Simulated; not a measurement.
Nudged elastic band run: BH$_{6}$O$_{2}$P

The input (input.yaml):

```yaml
crystal:
  periodic: [false, false, false]
  atoms:
    - { symbol: B, position_ang: [0.282243, 1.34389, 0.266079] }
    - { symbol: H, position_ang: [-0.509116, 1.923239, -0.442496] }
    - { symbol: O, position_ang: [1.516901, 0.967802, -0.166839] }
    - { symbol: O, position_ang: [-0.08575, 1.071584, 1.539392] }
    - { symbol: H, position_ang: [-1.728998, -1.498693, -1.349202] }
    - { symbol: P, position_ang: [-0.975937, -2.359436, -0.491516] }
    - { symbol: H, position_ang: [1.68154, 1.210122, -1.082165] }
    - { symbol: H, position_ang: [0.61595, 0.61777, 2.022486] }
    - { symbol: H, position_ang: [0.275391, -1.812541, -0.912896] }
    - { symbol: H, position_ang: [-1.072122, -1.463636, 0.617055] }
basis:
  gaussian: { orbitals: def2-SVP }
hamiltonian:
  xc: pbe0
neb:
  order_check: false
  images: 7
  f_tol: 0.2
  max_iterations: 60
  final_atoms:
    - { symbol: B, position_ang: [0.70484851, 0.05017326, -0.0112295] }
    - { symbol: H, position_ang: [-2.81498577, 1.32109292, 0.04642444] }
    - { symbol: O, position_ang: [1.90697115, 0.69217396, -0.02432856] }
    - { symbol: O, position_ang: [-0.36841097, 0.70550015, 0.4999033] }
    - { symbol: H, position_ang: [-3.49277508, 1.65617131, -0.0507408] }
    - { symbol: P, position_ang: [0.39515077, -1.69985653, -0.80269535] }
    - { symbol: H, position_ang: [2.63175406, 0.18133248, -0.39470065] }
    - { symbol: H, position_ang: [-0.13042904, 1.59173327, 0.80143783] }
    - { symbol: H, position_ang: [1.59403203, -2.30762075, -0.31690119] }
    - { symbol: H, position_ang: [-0.42605366, -2.19059907, 0.25272847] }
  initial_path:
    images:
      - { positions_ang: [[0.282243, 1.34389, 0.266079], [-0.509116, 1.923239, -0.442496], [1.516901, 0.967802, -0.166839], [-0.08575, 1.071584, 1.539392], [-1.728998, -1.498693, -1.349202], [-0.975937, -2.359436, -0.491516], [1.68154, 1.210122, -1.082165], [0.61595, 0.61777, 2.022486], [0.275391, -1.812541, -0.912896], [-1.072122, -1.463636, 0.617055]] }
      - { positions_ang: [[0.29801717, 1.1281939, 0.26307592], [-0.62907404, 1.62731937, -0.44133228], [1.46288585, 1.03688062, -0.20646601], [-0.05216759, 0.96068389, 1.54456517], [-1.65898592, -1.10409285, -1.25939328], [-0.82757932, -2.11469963, -0.55079063], [1.65432104, 1.16739364, -1.1158908], [0.58050792, 0.80499103, 2.01722213], [0.28007819, -2.00932455, -0.80204153], [-1.10790129, -1.49724441, 0.55094931]] }
      - { positions_ang: [[0.31379134, 0.91249781, 0.26007285], [-0.74903209, 1.33139974, -0.44016857], [1.40887069, 1.10595924, -0.24609302], [-0.01858518, 0.84978378, 1.54973833], [-1.58897384, -0.7094927, -1.16958456], [-0.67922164, -1.86996326, -0.61006526], [1.62710208, 1.12466527, -1.1496166], [0.54506584, 0.99221206, 2.01195827], [0.28476538, -2.20610811, -0.69118705], [-1.14368058, -1.53085283, 0.48484362]] }
      - { positions_ang: [[0.32956552, 0.69680171, 0.25706977], [-0.86899013, 1.03548012, -0.43900485], [1.35485554, 1.17503787, -0.28572003], [0.01499723, 0.73888367, 1.5549115], [-1.51896177, -0.31489256, -1.07977584], [-0.53086396, -1.6252269, -0.66933989], [1.59988312, 1.08193691, -1.1833424], [0.50962375, 1.17943308, 2.0066944], [0.28945257, -2.40289166, -0.58033258], [-1.17945988, -1.56446124, 0.41873793]] }
      - { positions_ang: [[0.34533969, 0.48110562, 0.2540667], [-0.98894817, 0.73956049, -0.43784114], [1.30084039, 1.24411649, -0.32534704], [0.04857964, 0.62798356, 1.56008466], [-1.44894969, 0.07970759, -0.98996712], [-0.38250627, -1.38049053, -0.72861452], [1.57266416, 1.03920854, -1.2170682], [0.47418167, 1.36665411, 2.00143053], [0.29413977, -2.59967522, -0.4694781], [-1.21523917, -1.59806965, 0.35263223]] }
      - { positions_ang: [[0.43521689, 0.37337253, 0.18774265], [-1.44545757, 0.8849436, -0.31677474], [1.45237308, 1.10613086, -0.25009242], [-0.05566801, 0.64736271, 1.29503932], [-1.95990604, 0.47382352, -0.75516054], [-0.18809201, -1.46033203, -0.74713473], [1.83743663, 0.82473953, -1.01147631], [0.32302899, 1.4229239, 1.70143236], [0.61911283, -2.5266616, -0.43133387], [-1.01794279, -1.74620201, 0.32765629]] }
      - { positions_ang: [[0.5250941, 0.26563944, 0.1214186], [-1.90196697, 1.0303267, -0.19570835], [1.60390577, 0.96814523, -0.1748378], [-0.15991566, 0.66674186, 1.02999398], [-2.47086239, 0.86793945, -0.52035396], [0.00632225, -1.54017353, -0.76565494], [2.10220911, 0.61027051, -0.80588442], [0.17187632, 1.47919369, 1.40143418], [0.9440859, -2.45364799, -0.39318965], [-0.82064641, -1.89433436, 0.30268035]] }
      - { positions_ang: [[0.61497131, 0.15790635, 0.05509455], [-2.35847637, 1.17570981, -0.07464195], [1.75543846, 0.83015959, -0.09958318], [-0.26416332, 0.686121, 0.76494864], [-2.98181873, 1.26205538, -0.28554738], [0.20073651, -1.62001503, -0.78417515], [2.36698158, 0.3958015, -0.60029254], [0.02072364, 1.53546348, 1.10143601], [1.26905896, -2.38063437, -0.35504542], [-0.62335003, -2.04246672, 0.27770441]] }
      - { positions_ang: [[0.70484851, 0.05017326, -0.0112295], [-2.81498577, 1.32109292, 0.04642444], [1.90697115, 0.69217396, -0.02432856], [-0.36841097, 0.70550015, 0.4999033], [-3.49277508, 1.65617131, -0.0507408], [0.39515077, -1.69985653, -0.80269535], [2.63175406, 0.18133248, -0.39470065], [-0.13042904, 1.59173327, 0.80143783], [1.59403203, -2.30762075, -0.31690119], [-0.42605366, -2.19059907, 0.25272847]] }
```

Command:

```bash
$ dft run input.yaml --threads 2 --pin off --max-ram 3072MiB --backend cpu --events-out ev --progress --plain --runs-dir out
```

Output, in part (warnings, iteration lines, the closing report on the highest movable image, with atoms numbered from 0):

```
NEB end point (image 0): max|allowed force component| = 2.689e-2 eV/Å (the criterion of neb.relax_end_points is 4.000e-2)
NEB end point (image 8): max|allowed force component| = 2.575e-2 eV/Å (the criterion of neb.relax_end_points is 4.000e-2)
NEB iter   1: max|band force component| = 2.368e1 eV/Å  barrier→ = 9.1357 eV  barrier← = 8.9377 eV  Δτ_max = 0.2000 Å  (226 SCF iters)
NEB iter   2: max|band force component| = 7.959e0 eV/Å  barrier→ = 3.5517 eV  barrier← = 3.3538 eV  Δτ_max = 0.2000 Å  (221 SCF iters)
NEB iter   3: max|band force component| = 3.459e0 eV/Å  barrier→ = 2.3706 eV  barrier← = 2.1727 eV  Δτ_max = 0.2000 Å  (221 SCF iters)
NEB iter   4: max|band force component| = 1.382e0 eV/Å  barrier→ = 1.7210 eV  barrier← = 1.5230 eV  Δτ_max = 0.1981 Å  (200 SCF iters)
NEB iter   5: max|band force component| = 1.107e0 eV/Å  barrier→ = 2.4004 eV  barrier← = 2.2024 eV  Δτ_max = 0.1422 Å  (201 SCF iters)
NEB iter   6: max|band force component| = 7.691e-1 eV/Å  barrier→ = 2.1094 eV  barrier← = 1.9115 eV  Δτ_max = 0.0893 Å  (205 SCF iters)
NEB iter   7: max|band force component| = 1.565e0 eV/Å  barrier→ = 1.9166 eV  barrier← = 1.7187 eV  CI = image 3  Δτ_max = 0.1506 Å  (207 SCF iters)
NEB iter   8: max|band force component| = 2.656e0 eV/Å  barrier→ = 2.5758 eV  barrier← = 2.3778 eV  CI = image 3  Δτ_max = 0.1963 Å  (210 SCF iters)
NEB iter   9: max|band force component| = 9.702e-1 eV/Å  barrier→ = 2.6734 eV  barrier← = 2.4755 eV  CI = image 3  Δτ_max = 0.2000 Å  (208 SCF iters)
NEB iter  10: max|band force component| = 7.370e-1 eV/Å  barrier→ = 2.6114 eV  barrier← = 2.4135 eV  CI = image 3  Δτ_max = 0.1965 Å  (202 SCF iters)
NEB iter  11: max|band force component| = 2.029e0 eV/Å  barrier→ = 2.5609 eV  barrier← = 2.3629 eV  CI = image 3  Δτ_max = 0.1016 Å  (210 SCF iters)
NEB iter  12: max|band force component| = 4.918e-1 eV/Å  barrier→ = 2.5238 eV  barrier← = 2.3259 eV  CI = image 3  Δτ_max = 0.1126 Å  (204 SCF iters)
NEB iter  13: max|band force component| = 3.705e-1 eV/Å  barrier→ = 2.5284 eV  barrier← = 2.3305 eV  CI = image 3  Δτ_max = 0.0433 Å  (203 SCF iters)
NEB iter  14: max|band force component| = 2.081e-1 eV/Å  barrier→ = 2.5227 eV  barrier← = 2.3248 eV  CI = image 3  Δτ_max = 0.0176 Å  (185 SCF iters)
NEB iter  15: max|band force component| = 8.996e-2 eV/Å  barrier→ = 2.5201 eV  barrier← = 2.3222 eV  CI = image 3  Δτ_max = 0.0000 Å  (350 SCF iters)
Total energy: -14141.16154434 eV, -519.6781015311 hartree
Atom 0 at     0.266941     0.506631     0.285760 Å, force     0.022151    -0.025069    -0.014187 eV/Å
Atom 1 at    -1.024088     0.727579    -0.467887 Å, force    -0.007492    -0.007571    -0.036155 eV/Å
Atom 2 at     1.273088     1.249885    -0.295983 Å, force     0.039853     0.065011     0.058920 eV/Å
Atom 3 at     0.112950     0.596385     1.644894 Å, force    -0.084068    -0.074933    -0.011546 eV/Å
Atom 4 at    -1.141553    -0.110582    -1.240836 Å, force     0.044686    -0.022013     0.059593 eV/Å
Atom 5 at    -0.308722    -1.287823    -0.537455 Å, force    -0.002178     0.057001    -0.077042 eV/Å
Atom 6 at     1.376679     1.155287    -1.244690 Å, force    -0.053154    -0.046629    -0.023986 eV/Å
Atom 7 at     0.652084     1.307174     2.006149 Å, force     0.069529     0.070838     0.010170 eV/Å
Atom 8 at     0.192265    -2.654996    -0.490666 Å, force     0.004334    -0.010529     0.005737 eV/Å
Atom 9 at    -1.399542    -1.489438     0.340612 Å, force    -0.033660    -0.006106     0.028496 eV/Å
Dipole moment:     0.107738    -0.103397    -0.258206 e Å
```

The forces met the threshold. The threshold of 0.2 eV/Å is loose, so the images may lie well off the minimum-energy path. Neighbouring images differ by up to 2.0 eV, so the band resolves the path poorly. Another band between the same ends (7 images) ends at a top of the same energy, where a vibrational analysis finds 1 clearly imaginary mode. The orbitals stay closed-shell, which can raise the energy where a bond breaks towards radicals; this wasn't checked here.

Final band (atoms are numbered from 1 in the order of the input):

```csv
image,path coordinate (Å),energy (eV),B1–H2 (Å),H5–P6 (Å),B1–P6 (Å)
0,0.00,0.00,1.21,1.43,3.98
1,1.20,0.02,1.21,1.43,3.80
2,2.40,0.72,1.21,1.43,3.11
3,3.61,2.52,1.51,1.60,2.06
4,4.80,0.54,2.44,2.33,1.98
5,6.00,0.28,3.02,2.99,1.96
6,7.20,0.22,3.05,3.61,1.95
7,8.40,0.20,3.37,4.37,1.95
8,9.60,0.20,3.74,5.19,1.95
```

Time of the run: 5.4 min on 2 threads of Arm Neoverse N1 (shared host), peak memory 0.17 GiB.
